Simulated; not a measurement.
`C[SiH2]OB(O)O` + `[CH3][Mg][CH3]` → `C[CH2][Mg][CH3]` + `OB(O)O[SiH3]`  (formal exchange of groups at a C–Si bond)

Isolated molecules relaxed with PBE0-D4/def2-TZVP; ΔE leaves out vibrations. CBS: MP2 limit from def2 TZ/QZ plus the TZ coupled-cluster correction, frozen cores. Functionals use def2-TZVPP. B3LYP here is the variant with VWN-RPA as its local correlation; programs differ in this. For Mg outer-core shells are correlated without core-valence functions, which leaves a few kJ/mol of doubt a bond. Each species was taken in one conformer, which may not be the lowest.

`C[SiH2]OB(O)O`:

Z-matrix (Å, degrees):
```
C
Si 1 1.858
H 1 1.092 2 110.3
H 1 1.094 2 110.3 3 119.7
H 1 1.093 2 111.1 3 -120.4
O 2 1.658 1 111.5 3 61.7
H 2 1.487 1 110.7 3 -60.2
H 2 1.485 1 111.0 3 178.8
B 6 1.362 2 131.0 1 -61.0
O 9 1.367 6 119.8 2 2.1
O 9 1.367 6 121.0 2 -178.0
H 10 0.960 9 112.2 6 -179.3
H 11 0.960 9 111.9 6 0.5
```

`[CH3][Mg][CH3]`:

```xyz
9

C    -0.182    1.395   -1.543
Mg   -0.004   -0.001    0.000
C     0.181   -1.395    1.543
H    -1.190    1.408   -1.971
H     0.509    1.184   -2.366
H     0.032    2.413   -1.201
H    -0.718   -2.011    1.650
H     1.019   -2.081    1.376
H     0.353   -0.912    2.511
```

`C[CH2][Mg][CH3]`:

Cartesian coordinates in Å:
```
C 1.496 0.170 -1.634
C 1.141 -0.724 -0.443
Mg -0.544 -0.156 0.681
C -2.218 0.418 1.792
H 1.704 1.200 -1.327
H 2.383 -0.179 -2.178
H 0.683 0.221 -2.366
H 0.990 -1.754 -0.791
H 2.002 -0.785 0.237
H -3.057 0.703 1.149
H -2.005 1.276 2.438
H -2.574 -0.389 2.442
```

`OB(O)O[SiH3]`:

Z-matrix (Å, degrees):
```
Si
O 1 1.653
H 1 1.484 2 110.7
H 1 1.484 2 110.7 3 121.9
H 1 1.482 2 106.3 3 -119.0
B 2 1.365 1 130.1 3 -60.9
O 6 1.366 2 120.9 1 180.0
O 6 1.365 2 119.4 1 -0.0
H 7 0.960 6 112.1 2 0.0
H 8 0.960 6 112.6 2 180.0
```

```csv
level,ΔE (kJ/mol)
B3LYP,72.4
HF/CBS(def2),68.8
```

(1) What does CCSD(T)/CBS give? (Best estimate.)

Largest T1 diagnostic among the species: 0.012.

## Answers

(1) The program gave: +75.0 kJ/mol. The listed levels differ from it by -2.6, -6.2 kJ/mol.

In def2-TZVPP, CCSD(T) changes the Hartree–Fock value by +4.4 kJ/mol (the triples alone add +0.5 kJ/mol) and MP2 changes it by +6.5 kJ/mol.

CCSD(T)/CBS has its own doubt, a few kJ/mol and more with outer-core shells, so smaller differences from it don't rank the levels.

Wall-clock times of runs on species here (9 to 13 atoms): PBE0-D4/def2-TZVPP single point (4 runs), 0.85 to 3.3 s each on 2 to 4 threads, plus one NVIDIA H100 GPU for one of the runs; PBE0-D4/def2-TZVP relaxation (4 runs), 3.2 to 22 s each on 2 to 4 threads, plus one NVIDIA H100 GPU for one of the runs; CCSD(T)/def2-TZVPP single point (4 runs), 10 s to 2.1 min each on 2 to 4 threads, plus one NVIDIA H100 GPU for one of the runs; PBE0-D4/def2-TZVP vibrational analysis (3 runs), 28 s to 1.9 min each on 4 threads. They ran on various AMD EPYC, Arm Neoverse and Intel Xeon processors. The hosts and some GPUs were shared with other jobs. The program was a development build.
